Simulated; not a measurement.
Rn XLIV, 43 electrons, occupied as [Kr] 4d7. All-electron calculation, Dirac Kohn-Sham, PBE, spin-unpolarised, spherical densities, point nucleus; open shells fill j = l - 1/2 first. Program: a radial shooting solver on a logarithmic mesh with Libxc functionals.

Radial electron density D(r) = 4 pi r^2 rho(r):

r (bohr)  D(r) (e/bohr)
0.001936          38.76
0.002183          44.76
0.002461          51.41
0.002775          58.69
0.003129          66.55
0.003528          74.87
0.003977          83.52
0.004485          92.28
0.005056          100.9
0.005701          108.9
0.006428          116.1
0.007247          122.1
0.008171          126.3
0.009213          128.7
0.01039           129.0
0.01171           127.3
0.01321           124.1
0.01489           120.2
0.01679           116.4
0.01893           114.1
0.02134           114.5
0.02406           118.4
0.02713           125.9
0.03059           136.3
0.03449           147.7
0.03889           157.6
0.04384           163.2
0.04943           162.7
0.05574           156.1
0.06284           145.6
0.07085           135.2
0.07989           129.4
0.09007           131.1
0.1016            138.9
0.1145            147.8
0.1291            150.3
0.1456            141.0
0.1641            120.1
0.1851            94.11
0.2086            72.38
0.2352            61.61
0.2652            61.37
0.2991            64.72
0.3372            63.48
0.3802            53.90
0.4286            38.41
0.4833            22.59
0.5449            10.82
0.6144            4.158
0.6927            1.255
0.781            0.2898
0.8806          0.04974
0.9929         0.006139
1.119         0.0005249

D(r) has 4 maxima, at r = 0.00998, 0.0460, 0.125, 0.311 bohr, and minima at 0.0199, 0.0825, 0.249 bohr, inside which lie 2.05, 11.02, 29.21 electrons.

Cost: the run behind this took 0.18 s (wall time) on one thread (processor not recorded).
